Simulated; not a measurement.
All-electron atom: Hs11+ in [Rn] 5f11. Method: scalar-relativistic Kohn-Sham, LB94 model potential, spin-polarised, spherical densities, finite nucleus; open shells are filled with parallel spins first (spin-orbit coupling, left out, can overturn this in heavy ions); Fermi nuclear charge, rms radius 5.97 fm (estimated from 0.836 A^(1/3) + 0.57 fm); computed with a radial shooting solver on a logarithmic mesh with Libxc functionals.

Normalised radial functions P(r) = r R(r), r in bohr:

```
   r/bohr * 5f down (the largest magnitude, 1.23, reaches the edge; | marks zero)
0.0007179                             *
0.0009653                             *
 0.001287                             *
 0.001717                             *
  0.00229                             *
 0.003079                             *
 0.004107                             *
 0.005477                             *
 0.007306                             *
 0.009822                             *
   0.0131                             *
  0.01747                             *
   0.0233                             *
  0.03133                             *
  0.04179                             |*
  0.05574                             |  *
  0.07434                             |    *
  0.09995                             |        *
   0.1333                             |             *
   0.1778                             |               *
   0.2371                             |           *
   0.3188                             *
   0.4252             *               |
   0.5672  *                          |
   0.7564  *                          |
    1.017           *                 |
    1.356                    *        |
    1.809                          *  |
    2.413                             *
    3.244                             *
    4.327                             *
```

5f down: eigenvalue -234.47 eV, 1 radial node at r = 0.318 bohr, <r> = 0.748 bohr, 90 % of the charge inside 1.12 bohr.

Run time: the calculation behind this took 0.25 s of wall time on one thread (processor not recorded).
